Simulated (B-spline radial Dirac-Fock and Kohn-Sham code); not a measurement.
**Auger decay of the 3p3/2 hole in Mt⁴⁺**

System: the Mt⁴⁺ ion, configuration [Rn] 5f14 6d5 (predicted ground configuration).

Input of the calculation (task.json; shells as n, l, electrons):

```json
{"items": [{
  "Z": 109,
  "q": 4,
  "cfg": [[1, 0, 2], [2, 0, 2], [2, 1, 6], [3, 0, 2], [3, 1, 6], [3, 2, 10], [4, 0, 2], [4, 1, 6], [4, 2, 10], [4, 3, 14], [5, 0, 2], [5, 1, 6], [5, 2, 10], [5, 3, 14], [6, 0, 2], [6, 1, 6], [6, 2, 5]],
  "A": 277,
  "rrms": 6.0196,
  "do": ["binding", "quiet", "decay"],
  "holes": ["K", "L1", "L2", "L3", "M1", "M2", "M3", "M4", "M5", "N1", "N2", "N3", "N4", "N5", "N6", "N7"]
}]}
```

Command: `python xray_run.py task.json out`

These are calculated numbers from a radial finite-basis atomic code; the model is a relativistic independent-particle model: LDA orbitals of the hole state, radiative multipoles to third order, Auger rates from the Coulomb interaction with a continuum orbital, Dirac-Fock energies. Kinetic energies are configuration averages from the vacuum level; the two-hole energies are estimated from single-hole states.

```
transition  kinetic energy (eV)  width (meV)  share (%)
   M3-M5N6                126.5         3580       25.1
   M3-M5N7                159.8         4160       29.2
   M3-M4O3                257.9          167        1.2
   M3-M5O1                363.8          406        2.9
   M3-M5O2                469.4          471        3.3
   M3-M5O3                647.0          359        2.5
   M3-M5O4                802.8          125        0.9
   M3-M5O5                829.4          201        1.4
   M3-M5P1                955.8         89.8        0.6
   M3-M5P2                994.9         92.9        0.7
   M3-M5O6               1015.3          303        2.1
   M3-M5O7               1020.9          343        2.4
   M3-N1N3               2184.8          103        0.7
   M3-N2N3               2417.8          139        1.0
   M3-N3N3               3049.8          158        1.1
   M3-N1N7               3164.3          128        0.9
   M3-N2N7               3401.9         86.9        0.6
   M3-N3N4               3417.7          243        1.7
   M3-N3N5               3526.8          306        2.1
   M3-N3N6               4005.9          246        1.7
   M3-N3N7               4037.1          277        1.9
   M3-N4N7               4403.0         82.2        0.6
   M3-N6N7               4991.1          301        2.1
   M3-N7N7               5022.5          120        0.8
```

Coster-Kronig rates are the weakest part of this model and often come out 1.5 to 2.5 times too large. The listed channels hold 88 % of the non-radiative rate. Summed by principal shells, of 14.2 eV in all: MMN 54.4 %, MMO 18.1 %, MNN 17.9 %, MNO 6.0 %, MMP 2.3 %, MNP 0.6 %.
